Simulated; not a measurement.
```yaml
crystal:
  periodic: [false, false, false]
  atoms:
    - {symbol: Se, position_ang: [-1.966420, 0.316624, -0.167013]}
    - {symbol: Se, position_ang: [1.456809, 0.047552, -0.968752]}
    - {symbol: Se, position_ang: [0.282456, -1.308115, 0.674065]}
    - {symbol: Se, position_ang: [1.303418, 1.961079, 0.230364]}
    - {symbol: Se, position_ang: [-1.136548, 2.297201, 0.317745]}
    - {symbol: Se, position_ang: [0.060285, -3.314351, -0.086409]}
basis:
  gaussian: {orbitals: def2-SVP, initial_orbitals: start.molden}
total_charge: 1
magnetization: {spin_polarized: true, initial_magnetization: 1}
hamiltonian: {xc: {name: wB97M-V}}
scf: {omitted_lower_state_checks: [starts]}
output: {orbitals: {seedname: orbitals}}
```

The file start.molden holds the orbitals of an earlier run on this structure, at another level or in another basis.

```sh
$ dft run in.yaml --threads 4 --pin off --events-out ev --progress --plain --max-ram 4787MiB
```

Question: Does this run fit into the memory that it is given?

Answer: No. It has 192 basis functions, and the program plans for 6 GiB where 5 GiB are given.

Cost: the wB97M-V/def2-SVP single point behind this (6 atoms in its input) lasted 1.7 s of wall time on 4 threads of Arm Neoverse V1. The host was shared, and the program was a development build.
